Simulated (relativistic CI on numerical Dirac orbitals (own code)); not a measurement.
Radial Dirac CI calculation of Au²⁺.

Command:

```sh
python run_levels.py task.json out
```

Input:

```
atom Au  Z=79  charge=2  electrons=77
nucleus A=197  rms_radius_fm=5.4371
hamiltonian dirac-coulomb  breit=off  qed=on  c_scale=1
orbitals kli  potential=per-configuration
slater_scale 1
correlation none
mixing on
grid step=0.0125 r_max=86.5
scf mixing=0.4 start=bare max_iterations=150 tolerance=2e-08 node_fill=0.05
configurations
  [Xe] 4f14 5d9
  [Xe] 4f14 5d8 6s
end
```

Output:

```
SCF 1: [Xe] 4f14 5d9
 iter      energy (Ha)   residual   last orbital (Ha)
    1    -16659.516479   1.96e+01   -126.37190
    2    -18320.334537   1.23e+01    -57.15001
    3    -18383.286193   1.29e+01     -1.47469
    4    -18489.325205   1.14e+01     -1.76427
    5    -18642.802750   9.18e+00     -1.15992
    6    -18958.721696   4.78e+00     -3.45207
    7    -19018.770644   2.46e+00     -1.76998
    8    -19023.077304   2.13e+00     -1.65959
    9    -19034.436785   1.29e-01     -1.26681
   10    -19034.458323   1.79e-01     -1.27091
   11    -19034.506519   3.45e-02     -1.24381
   12    -19034.526204   5.75e-02     -1.23130
   13    -19034.526166   5.29e-02     -1.22967
   14    -19034.523520   8.12e-02     -1.22198
   15    -19034.518638   1.04e-01     -1.23122
   16    -19034.521871   9.04e-02     -1.22866
   17    -19034.524277   2.31e-03     -1.19676
   18    -19034.524758   1.55e-04     -1.19694
   19    -19034.524747   7.80e-05     -1.19683
   20    -19034.524759   5.05e-05     -1.19688
   21    -19034.524753   2.12e-06     -1.19685
   22    -19034.524753   3.17e-07     -1.19685
   23    -19034.524753   1.73e-07     -1.19685
   24    -19034.524753   8.49e-08     -1.19685
   25    -19034.524753   7.03e-09     -1.19685
SCF 2: [Xe] 4f14 5d8 6s
 iter      energy (Ha)   residual   last orbital (Ha)
    1    -16679.713505   1.96e+01    -91.53204
    2    -18325.595172   1.23e+01    -42.33753
    3    -18354.805578   1.31e+01     -1.61722
    4    -18493.284072   1.12e+01     -1.89748
    5    -18698.212974   8.42e+00     -1.22824
    6    -18963.252643   4.71e+00     -1.47605
    7    -19018.559156   2.50e+00     -1.01084
    8    -19024.153610   2.05e+00     -1.00494
    9    -19034.163862   3.08e-01     -0.99036
   10    -19034.221033   1.48e-01     -0.98860
   11    -19034.306317   4.44e-02     -1.00250
   12    -19034.313259   3.38e-02     -1.00330
   13    -19034.310115   4.42e-02     -1.00257
   14    -19034.277482   1.26e-01     -0.97699
   15    -19034.320862   2.97e-02     -0.98839
   16    -19034.324308   1.47e-02     -0.99016
   17    -19034.326153   4.90e-03     -0.99118
   18    -19034.326812   6.84e-04     -0.99240
   19    -19034.326943   1.50e-04     -0.99249
   20    -19034.326934   5.16e-05     -0.99250
   21    -19034.326937   1.93e-05     -0.99247
   22    -19034.326939   5.73e-06     -0.99248
   23    -19034.326938   1.64e-06     -0.99248
   24    -19034.326938   7.97e-07     -0.99248
   25    -19034.326938   4.75e-08     -0.99248
   26    -19034.326938   2.55e-08     -0.99248
   27    -19034.326938   1.58e-09     -0.99248
orbital energies (Ha): 4d5/2 -12.7477  4f5/2 -4.1009  4f7/2 -3.9615  5s -4.9634  5p1/2 -3.6325  5p3/2 -3.0334  5d3/2 -1.2587  5d5/2 -1.1969
configuration averages (Ha): Dirac-Coulomb, Breit, QED
  5d9                         -19034.524753    0.000000   14.830286
  5d8 6s                      -19034.326938    0.000000   14.831836
levels: no., configuration, term, J, E (cm-1), weight
   1 5d9                    2D   5/2              0.0  0.98
   2 5d9                    2D   3/2          12175.6  0.97
   3 5d8 6s                 4F   9/2          27483.5  0.97
   4 5d8 6s                 4F   7/2          33755.5  0.80
   5 5d8 6s                 4F   5/2          38891.9  0.53
   6 5d8 6s                 4F   3/2          40643.7  0.56
   7 5d8 6s                 4P   5/2          43362.3  0.40
   8 5d8 6s                 2F   7/2          46098.9  0.76
   9 5d8 6s                 4P   3/2          50423.2  0.69
  10 5d8 6s                 4P   1/2          51116.4  0.90
  11 5d8 6s                 2F   5/2          53353.3  0.49
  12 5d8 6s                 2P   3/2          56862.7  0.27
  13 5d8 6s                 2G   9/2          59975.7  0.97
  14 5d8 6s                 2G   7/2          60816.6  0.93
lowest total energy -19019.721431 Ha
end: converged
```

Against the reference input this run has: Breit term off, start potential bare. The reference run ends at -18998.067872 Ha with Breit and QED terms.

With so few configurations and no correlation, terms lie too far apart (by 10 to 50 % or more near neutrality), their order can be wrong, and levels of other configurations are missing. Terms and fine structure of an open d or f shell near neutrality can be off by tens of per cent either way.

Run time about 0.56 s of CPU on one thread of Neoverse-N1 (shared host).
